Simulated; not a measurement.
Values are calculated unless marked as measured or tabulated.
All-electron atom: Ra XXXV in [Kr] 4d10 4f8. Level of theory: Dirac Kohn-Sham, LB94 model potential, spin-unpolarised, spherical densities, finite nucleus; open shells fill j = l - 1/2 first; Fermi nuclear charge, rms radius 5.7211 fm (a radial shooting solver on a logarithmic mesh with Libxc functionals).

Normalised radial functions P(r) = r R(r) (large component), r in bohr:

r	4d5/2
0.0007237	0.0000
0.0009274	0.0000
0.001179	0.0000
0.001499	0.0001
0.001921	0.0002
0.002442	0.0004
0.003104	0.0007
0.003977	0.0015
0.005056	0.0029
0.006428	0.0056
0.008171	0.0107
0.01047	0.0207
0.01331	0.0386
0.01692	0.0704
0.02169	0.1273
0.02757	0.2177
0.03505	0.3562
0.04491	0.5577
0.05709	0.7969
0.07258	1.0283
0.093	1.1486
0.1182	1.0041
0.1503	0.4909
0.1926	-0.3830
0.2448	-1.2801
0.3113	-1.8242
0.3989	-1.7591
0.5071	-1.2149
0.6446	-0.5861
0.826	-0.1751
1.05	-0.0314

4d5/2: eigenvalue -1682.4 eV, 1 radial node at r = 0.174 bohr, <r> = 0.365 bohr, 90 % of the charge inside 0.536 bohr.

Timing: the run behind this took 0.14 s of wall time on one thread (processor not recorded).
